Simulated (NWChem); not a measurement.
Species: B₂H₆; SMILES of its parts B.B

```xyz
8

B      0.0000     0.8845     0.0000
B      0.0000    -0.8845     0.0000
H      0.0000     0.0000     0.9758
H      1.0409     1.4628     0.0000
H     -1.0409     1.4628     0.0000
H      0.0000     0.0000    -0.9758
H      1.0409    -1.4628     0.0000
H     -1.0409    -1.4628     0.0000
```
Atoms are numbered in this order, from 1.

Computed with NWChem. Pople sets run with spherical d functions. STO-3G and 3-21G are far too small for this property and stand as cheap habits. Structure relaxed at the B3LYP/6-31G* (spherical d) level. Vertical excitations in the gas phase; the lowest state need not have the same character in each row.

Q: Taking B3LYP/aug-cc-pVDZ, TDA as the yardstick, which of these has the fewest basis functions while keeping “lowest excitation, singlet (eV)” within 0.05 eV of it: B3LYP/def2-SVPD, TDA; B3LYP/6-31+G*, TDA; B3LYP/def2-TZVP, TDA; B3LYP/3-21G, TDA; B3LYP/def2-SVP, TDA; B3LYP/6-31G*, TDA?

A: B3LYP/def2-SVP, TDA.
```
level                   basis functions  lowest excitation, singlet (eV)  relative time (rough)
----------------------  ---------------  -------------------------------  ---------------------
B3LYP/3-21G, TDA                     30                             6.64                      1
B3LYP/6-31G*, TDA                    40                             6.74                      2
B3LYP/6-31+G*, TDA                   48                             6.62                      2
B3LYP/def2-SVP, TDA                  58                             6.53                      2
B3LYP/def2-SVPD, TDA                 88                             6.52                      5
B3LYP/def2-TZVP, TDA                 98                             6.55                      7
B3LYP/aug-cc-pVDZ, TDA              100                             6.51                      8
```

The yardstick is one finite set, not the basis-set limit.
